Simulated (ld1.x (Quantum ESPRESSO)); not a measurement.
## Transferability test, TM semilocal potential for Am

| Item | Value |
| --- | --- |
| Element | Am |
| Generator | ld1.x (Quantum ESPRESSO) 7.5 |
| Type | norm-conserving Troullier–Martins (semilocal form) |
| Functional | PBE |
| Relativity | scalar-relativistic |
| Frozen core | [Xe] 4f14 5d10 |
| Valence charge | 17 |
| Reference configuration | 5f6 6s2 6p6 6d1 7s2 7p0 |
| Partial waves | 6p (bound): rc 2.85 bohr; 6d (bound): rc 3.35 bohr; 5f (bound): rc 1.60 bohr; 6s (bound): rc 1.55 bohr |
| Local potential | the s channel |
| Core correction | none |

Occupied shells without a wave of their own: 7s. They enter only through the test configuration that unscreens the potential.

Energies are relative to the spin-unpolarised reference configuration 5f6 6s2 6p6 6d1 7s2 7p0; without spin polarisation the order of configurations can differ from experiment. Not all tests gave a result: 3 of 7 tests not solved or not reliable. Left out of the table: 5f7 6s2 6p6 6d0 7s2 7p0 (solver errors, printed error -18.5 eV); 5f7 6s2 6p6 6d0 7s0 7p1 (solver errors, printed error -2.3 eV); 5f7 6s2 6p6 6d0.5 7s1.5 7p0 (pseudo-atom not self-consistent, printed error -1390 eV). The frozen-core shift is the all-electron ΔE with the core orbitals held at their reference shape minus the fully relaxed ΔE.

```tsv
valence configuration	charge	ΔE all-electron (eV)	error AE − PS (meV)	frozen-core shift (meV)
5f7 6s2 6p6 6d0 7s1 7p0	+1	3.743	-124	+93
5f7 6s2 6p6 6d0 7s0 7p0	+2	15.619	-305	+106
5f5 6s2 6p6 6d0 7s0 7p0	+4	75.342	-393	+15
```

(1) What are ΔE and the potential's error for 5f7 6s2 6p5 6d0 7s2 7p0?

Levels in the configuration 5f7 6s2 6p6 6d0 7s1 7p0:

| level | all-electron (eV) | pseudo (eV) |
| --- | --- | --- |
| 5f | -8.805 | -8.966 |
| 6s | -57.161 | -57.326 |
| 6p | -29.196 | -29.245 |
| 7s | -9.034 | -9.170 |

Answers

(1) ΔE = 24.827 eV all-electron; the error (AE − PS) is -56 meV.

These tests converged, but a pseudo level misses the all-electron one widely, so the file describes the atom poorly there or has found another state: 5f5 6s2 6p6 6d0 7s0 7p0: empty 7p by 15.4 eV.

The calculation behind this needed 6.6 s (wall time) on one thread (processor not recorded).
